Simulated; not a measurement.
Cm LXXIII, 24 electrons, occupied as [Ar] 3d6. All-electron calculation, scalar-relativistic Kohn-Sham, r2SCAN, spin-polarised, spherical densities, finite nucleus; open shells are filled with parallel spins first (spin-orbit coupling, left out, can overturn this in heavy ions); meta-GGA in the generalised Kohn-Sham scheme; Fermi nuclear charge, rms radius 5.8153 fm. Program: a radial shooting solver on a logarithmic mesh with Libxc functionals.

Normalised radial functions P(r) = r R(r), r in bohr:

r	2p down	3s down	3d up
0.001703	0.1081	0.8911	0.0006
0.002114	0.1517	0.9860	0.0010
0.002603	0.2097	1.0721	0.0017
0.00323	0.2927	1.1477	0.0030
0.004009	0.4066	1.1978	0.0053
0.004976	0.5614	1.2071	0.0093
0.006176	0.7688	1.1567	0.0163
0.007665	1.0413	1.0250	0.0284
0.009513	1.3903	0.7913	0.0491
0.01171	1.8047	0.4557	0.0824
0.01454	2.3125	-0.0075	0.1390
0.01804	2.8768	-0.5610	0.2306
0.02239	3.4479	-1.1373	0.3740
0.02779	3.9444	-1.6188	0.5895
0.03449	4.2577	-1.8457	0.8965
0.0428	4.2763	-1.6516	1.3046
0.0527	3.9478	-0.9716	1.7785
0.06541	3.2626	0.1934	2.2986
0.08118	2.3563	1.5571	2.7390
0.1007	1.4424	2.6715	2.9548
0.125	0.7214	3.1107	2.8197
0.1552	0.2807	2.7423	2.3140
0.1926	0.0801	1.8471	1.5771
0.2371	0.0167	0.9549	0.8776
0.2943	0.0021	0.3432	0.3612
0.3653	0.0001	0.0817	0.1045
0.4533	0.0000	0.0118	0.0195

2p down: eigenvalue -25441 eV, 0 radial nodes, <r> = 0.0503 bohr, 90 % of the charge inside 0.0823 bohr. 3s down: eigenvalue -11189.5 eV, 2 radial nodes at r = 0.0145, 0.0634 bohr, <r> = 0.134 bohr, 90 % of the charge inside 0.196 bohr. 3d up: eigenvalue -9052.0 eV, 0 radial nodes, <r> = 0.124 bohr, 90 % of the charge inside 0.189 bohr.

Timing: the calculation behind this took 0.12 s on one thread (processor not recorded).
